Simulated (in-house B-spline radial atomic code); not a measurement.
## Binding energies in At LV (At54+)

NIST's tabulated ground configuration is [Ar] 3d10 4s2 4p1; each binding energy is the energy of the ion with one electron taken from that subshell, relaxed, less that of the parent. Level of theory: Dirac-Hartree-Fock, average of configuration, Fermi nucleus of rms radius 5.53912 fm; calculated with a B-spline radial code for spherical atoms. Energies include first-order Breit, QED and recoil terms.

```csv
subshell,X-ray name,binding energy (eV),-ε (eV),relaxation (eV)
1s,K,98851.7,99467.9,57.4
2s,L1,20560.8,20657.3,21.3
3s,M1,7226.7,7247.8,3.8
3d3/2,M4,5830.7,5843.0,5.2
3d5/2,M5,5701.8,5711.7,4.8
4s,N1,3507.5,3513.8,0.4
4p,"N2,3",3249.9,3254.2,0.4
```

Relaxation = -ε minus the binding energy without Breit, QED and recoil terms.

Question: What does it cost to remove both a 3d5/2 and a 4s electron?

Answer: 9300.6 eV, which is 91.18 eV more than the two single binding energies together.

Question: What does it cost to remove two 1s electrons?

Answer: 199540 eV, which is 1832 eV more than the two single binding energies together.

Time and hardware: 17 timed runs behind this took 0.49 to 1.2 s of wall time each (median 0.7 s), on one thread (processor not recorded).
